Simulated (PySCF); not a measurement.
Ground-state electric properties of a mixed set of molecules.

All values: CAM-B3LYP/def2-SVPD (PySCF) at GFN2-xTB geometries, gas phase, one conformer each. Core orbitals are frozen in the response; Δα² is half the sum of the squared differences of the principal polarisabilities.

(1) Rank by HOMO–LUMO gap, lowest first.
A. `CP(C)C/P=C/F`
B. `C=CC[P@@](C)(=O)O`
C. `C=C(C)[P@@](C)(=O)O`

(2) Rank by polarisability anisotropy Δα, highest first.
A. `[CH3:1][P:2]([CH3:3])[CH2:4]/[P:5]=[CH:6]/[F:7]` with C1–P2–C4–P5 -168°, P2–C4–P5–C6 -62°
B. `[CH2:1]=[CH:2][CH2:3][P@@:4]([CH3:5])(=[O:6])[OH:7]` with C1–C2–C3–P4 115°, C2–C3–P4–C5 -67°, C3–P4–O7–H -123°
C. `[CH3:1][O:2]/[CH:3]=[P:4]\[CH2:5][O:6][CH3:7]` with C1–O2–C3–P4 180°, C3–P4–C5–O6 92°, P4–C5–O6–C7 69°
D. `[CH2:1]=[C:2]([CH3:3])[P@@:4]([CH3:5])(=[O:6])[OH:7]` with C1–C2–P4–C5 -129°, C2–P4–O7–H -115°

## Answers

(1) A (7.58 eV), B (9.74 eV), C (9.94 eV).

(2) C (6.61 Å³), A (4.66 Å³), B (3.42 Å³), D (2.97 Å³).

All values together:

```tsv
SMILES	formula	μ (D)	HOMO (eV)	LUMO (eV)	α (Å³)	Δα (Å³)	electrons	α per electron (Å³)
CP(C)C/P=C/F	C4H9FP2	3.00	-8.10	-0.52	15.00	4.66	72	0.208
C=CC[P@@](C)(=O)O	C4H9O2P	2.81	-8.88	0.86	11.49	3.42	64	0.179
C=C(C)[P@@](C)(=O)O	C4H9O2P	3.13	-9.34	0.61	11.42	2.97	64	0.178
CO/C=P\COC	C4H9O2P	1.99	-7.65	-0.09	13.36	6.61	64	0.209
```

Conformers: `[CH3:1][P:2]([CH3:3])[CH2:4]/[P:5]=[CH:6]/[F:7]` with C1–P2–C4–P5 -168°, P2–C4–P5–C6 -62°; `[CH2:1]=[CH:2][CH2:3][P@@:4]([CH3:5])(=[O:6])[OH:7]` with C1–C2–C3–P4 115°, C2–C3–P4–C5 -67°, C3–P4–O7–H -123°; `[CH2:1]=[C:2]([CH3:3])[P@@:4]([CH3:5])(=[O:6])[OH:7]` with C1–C2–P4–C5 -129°, C2–P4–O7–H -115°; `[CH3:1][O:2]/[CH:3]=[P:4]\[CH2:5][O:6][CH3:7]` with C1–O2–C3–P4 180°, C3–P4–C5–O6 92°, P4–C5–O6–C7 69°.

Timing: 4 timed runs behind this (TDDFT CAM-B3LYP/def2-SVPD; inputs of 16 atoms) took 63 s to 2.8 min of wall time each, on one thread of Arm Neoverse V1 (where recorded). Some hosts were shared with other jobs, which can slow a run.
